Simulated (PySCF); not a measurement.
BH₄, SMILES [BH4-], charge -1. Heavy atoms are numbered as in [BH4-:1]. Hydrogens are named by the atom that carries them.

Geometry optimised at B3LYP-D3(BJ)/def2-TZVPD.

All values below come from PySCF with CAM-B3LYP/def2-TZVPD.

ESP charges are fitted to the potential on shells at 1.4 to 2.0 van der Waals radii. Atomic charges (e), one atom of each kind:

| atom | meta-Löwdin | ESP fit | IAO |
|---|---|---|---|
| B1 (BH4) | … | -0.33 | -0.69 |
| H on B1 | … | -0.17 | -0.08 |

### Question
Some entries are withheld; supply them. (An estimate is asked for; the answer gives what the named calculation found.)

### Answer

- B1 (BH4), meta-Löwdin: -0.70
- H on B1, meta-Löwdin: -0.08
